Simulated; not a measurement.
Basis sets compared for [closo-1-(SMe)B5H4]2- (CH₇B₅S²⁻). Charge -2, multiplicity 1. Geometry PBE-D4/def2-SVPD. The program on 4 threads of Intel Xeon on a shared host; times are rough, and most runs start from earlier orbitals.

| atom | x (Å) | y (Å) | z (Å) |
| --- | --- | --- | --- |
| B1 | -0.081 | -0.726 | -1.805 |
| B2 | 1.022 | 0.503 | -1.015 |
| B3 | 0.061 | -0.603 | -0.152 |
| B4 | 0.034 | 0.913 | -2.297 |
| B5 | -0.824 | 0.640 | -0.871 |
| H6 | -0.223 | -1.714 | -2.533 |
| H7 | 2.153 | 0.885 | -0.702 |
| S8 | 0.080 | -1.684 | 1.366 |
| C9 | -0.075 | -0.449 | 2.732 |
| H10 | 0.775 | 0.266 | 2.701 |
| H11 | -0.085 | -0.973 | 3.716 |
| H12 | -1.013 | 0.133 | 2.610 |
| H13 | -0.007 | 1.584 | -3.322 |
| H14 | -1.819 | 1.224 | -0.429 |

A multiply charged anion in the gas phase is held together partly by the finite basis. Removing one electron lowers the energy by 2.27 eV at PBE0-D4/def2-TZVPD, so it isn't bound. At HF/STO-3G, HF/6-31G, PBE-D4/def2-SVPD, PBE-D4/def2-TZVPD and others the highest occupied level of the charge -2 singlet lies above zero (up to 6.55 eV). By energy differences it is unbound by 2.26 eV (vertical, against the charge -1 doublet, at LC-ωPBE (ω = 0.30 bohr⁻¹)/def2-SVPD) and held by the finite basis.

| level | functions | energy (Eh) | HOMO (eV) | LUMO (eV) | wall time |
| --- | --- | --- | --- | --- | --- |
| HF/STO-3G | 46 | -556.0727 | 6.55 | 20.82 | 0.45 s |
| HF/6-31G | 81 | -562.5592 | 2.52 | 12.91 | 1.2 s |
| PBE-D4/def2-SVPD | 203 | -564.0446 | 4.62 | 5.81 | 4.1 s |
| PBE0-D4/def2-SVPD | 203 | -564.1115 | 3.81 | 6.29 | 5.5 s |

Task: Estimate the rows for PBE-D4/def2-TZVPD (with forces), PBE0-D4/def2-TZVPD.

Result: 
| level | functions | energy (Eh) | HOMO (eV) | LUMO (eV) | wall time |
| --- | --- | --- | --- | --- | --- |
| PBE-D4/def2-TZVPD (with forces) | 331 | -564.3437 | 4.43 | 4.88 | 6.5 s |
| PBE0-D4/def2-TZVPD | 331 | -564.4061 | 3.72 | 5.29 | 7.5 s |
